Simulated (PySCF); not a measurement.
A side-by-side comparison of computed properties.

First species: C8H16N2.
Cartesian coordinates in Å at the GFN2-xTB level; atoms count from 1:
```
atom  x, y, z in Å
C1    -1.709    0.951   -1.634
C2    -1.291    0.506   -0.236
C3    -2.328   -0.445    0.411
C4    -1.514   -1.725    0.676
N5    -0.359   -1.638   -0.214
N6    -0.034   -0.258   -0.319
C7     0.940    0.116    0.685
C8     2.277   -0.632    0.566
C9     3.016    0.714    0.562
C10    1.672    1.436    0.389
H11   -2.647    1.499   -1.591
H12   -1.835    0.088   -2.285
H13   -0.945    1.594   -2.064
H14   -1.128    1.394    0.383
H15   -2.745   -0.030    1.326
H16   -3.145   -0.643   -0.282
H17   -1.145   -1.744    1.705
H18   -2.075   -2.640    0.491
H19   -0.621   -1.948   -1.148
H20    0.531    0.084    1.706
H21    2.345   -1.164   -0.378
H22    2.514   -1.314    1.379
H23    3.737    0.859   -0.239
H24    3.496    0.937    1.513
H25    1.475    2.260    1.072
H26    1.499    1.765   -0.633
```

Second species: C₄H₉NO₂.
Atom-mapped SMILES: `[CH3:1][C:2]([CH3:3])([CH3:4])[N+:5](=[O:6])[O-:7]` (hydrogens: H8, H9, H10 on C1; H11, H12, H13 on C3; H14, H15, H16 on C4)

Levels: PBE0/pcSseg-1 for HOMO energy, LUMO energy and HOMO–LUMO gap. Geometries: GFN2-xTB. Each structure is a single optimised conformer of the isolated species, non-relativistic unless stated; the electronic structure was computed with PySCF and density fitting.

Dipoles, sizes and rotational constants follow the conformer. The torsions of the flexible species, by atom-mapped SMILES:
- `[CH3:1][C:2]([CH3:3])([CH3:4])[N+:5](=[O:6])[O-:7]`: C1–C2–N5–O6 120°

The conformers of `C[C@H]1CCNN1C1CCC1` aren't listed.

Values for the first species:

| Property | Result |
| --- | --- |
| HOMO energy | -6.22 eV |
| LUMO energy | 1.22 eV |
| HOMO–LUMO gap | 7.44 eV |

(1) Estimate the same properties for the second species, and the change in each.

## Answers

(1) 
| property | first | second | second less first |
| --- | --- | --- | --- |
| HOMO energy | -6.22 eV | -8.43 eV | -2.21 eV |
| LUMO energy | 1.22 eV | -1.54 eV | -2.76 eV |
| HOMO–LUMO gap | 7.44 eV | 6.89 eV | -0.55 eV |

Of two timed runs behind this (PBE0/pcSseg-1 NMR shielding; inputs of 16 to 26 atoms), the shorter took 26 s of wall time and the longer 50 s, on one thread of Arm Neoverse V2 (where recorded). Some hosts were shared with other jobs.
